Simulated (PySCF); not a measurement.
Molecule: `FC(F)(F)C1=C[Se]C=N1`, C4H2F3NSe.

Cartesian coordinates in Å; atom numbers follow the order of the lines, from 1:
```xyz
11

F    -1.861   -0.914    1.314
C    -1.561   -0.417    0.105
F    -1.903   -1.352   -0.792
F    -2.388    0.623   -0.095
C    -0.122   -0.013   -0.004
C     0.305    1.265   -0.232
Se    2.145    1.328   -0.277
C     2.015   -0.520    0.043
N     0.823   -0.968    0.142
H    -0.324    2.126   -0.367
H     2.876   -1.156    0.137
```

Frames of a GFN2-xTB Langevin trajectory at 600 K; GIAO PBE0/pcSseg-1 shieldings in PySCF 2.14.0 with density-fitted response routines, gas phase, non-relativistic; equivalent atoms averaged within each frame.

Scale: $^{19}$F (170.95 ppm) vs CFCl3; $^{13}$C (186.93 ppm) and $^{1}$H (31.72 ppm) against TMS; Me2Se for $^{77}$Se (1758.31 ppm); $^{15}$N (267.73 ppm) against NH3 (reference shieldings calculated alike). The references are static minima.

Question: How do the shifts (ppm) fluctuate along the trajectory?

Answer: 
```
         time (fs)  F1/F3/F4     C8     C5     C2     C6  Se7     N9    H11   H10
               250     -64.7  169.9  155.3  130.3  129.8  683  383.8   9.26  7.41
               425     -48.7  161.5  155.7  139.5  147.5  781  368.5   8.81  9.03
               625     -71.8  179.2  148.4  126.8  150.0  797  336.0   9.09  8.79
               800     -79.6  171.1  144.7  128.7  131.9  870  352.4   9.49  8.18
              1000     -73.9  185.7  155.2  132.8  146.1  781  396.1  10.16  8.20
    mean of frames     -67.7  173.5  151.8  131.6  141.0  783  367.4   9.36  8.32
standard deviation      11.9    9.3    5.0    4.9    9.4   66   24.0   0.51  0.63
```

5 frames give an uncertainty of the mean of about the standard deviation over 2.2 at best, since frames this close in time may not be independent; classical motion lacks zero-point vibration, and the reference would need the same averaging.

Time and hardware: 5 timed runs behind this (PBE0/pcSseg-1 NMR shielding; inputs of 11 atoms) took 19 to 21 s of wall time each (median 21 s), on one thread of Intel Xeon 6975P-C. The hosts were shared with other jobs.
